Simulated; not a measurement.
One composition, many first guesses: CrO2F2. Multiplicity 1 throughout.

Method: PBE0-D3(BJ)/def2-TZVP, restricted.

|  | start | first stationary point | final structure | point group | ΔE (kcal/mol) |
|---|---|---|---|---|---|
| A | tetrahedral | minimum | same bonds, tetrahedral | C2v | 0.0 |
| B | seesaw, trans F/F | minimum | same bonds, tetrahedral | C2v | 0.0 |
| C | square pyramidal with the centre at the apex | first-order saddle (Cs; four-coordinate with largest angles of 166° and 166°, trans F/O, F/O; against the end: Cr–F 1.81 against 1.70 Å; sorted bond angles differing by up to 56°) | same bonds, tetrahedral | C2v | 0.0 |
| D | seesaw, trans O/O | minimum | same bonds, tetrahedral | C2v | 0.0 |
| E | trigonal monopyramidal, O at the apex | minimum | same bonds, tetrahedral | C2v | 0.0 |
| F | square planar, trans F/O, F/O | saddle of order 2 (C2v; four-coordinate with largest angles of 168° and 168°, trans F/O, F/O; against the end: Cr–F 1.81 against 1.70 Å; sorted bond angles differing by up to 58°) | same bonds, tetrahedral | C2v | 0.0 |
| G | square planar, trans F/O, F/O | saddle of order 2 (C2v; four-coordinate with largest angles of 168° and 168°, trans F/O, F/O; against the end: Cr–F 1.81 against 1.70 Å; sorted bond angles differing by up to 58°) | same bonds, tetrahedral | C2v | 0.0 |
| H | square pyramidal with the centre at the apex | first-order saddle (Cs; four-coordinate with largest angles of 166° and 166°, trans F/O, F/O; against the end: Cr–F 1.81 against 1.70 Å; sorted bond angles differing by up to 56°) | same bonds, tetrahedral | C2v | 0.0 |
| I | trigonal monopyramidal, F at the apex | minimum | same bonds, tetrahedral | C2v | 0.0 |

A symmetric start tends to keep its symmetry and may stop on a saddle point; such points were followed down their imaginary modes. ΔE is the electronic energy of the final structure above the lowest one found. Bonds are judged by distance (1.2 times the sum of covalent radii, 1.32 for bridging hydrogen, 1.5 where pieces are held stiffly; atoms across a flat four-ring of two O, N, S or halogen bridges, and doubly bridged s-block atoms, are not joined). An optimiser finds the nearest stationary point, so a lower structure may exist.
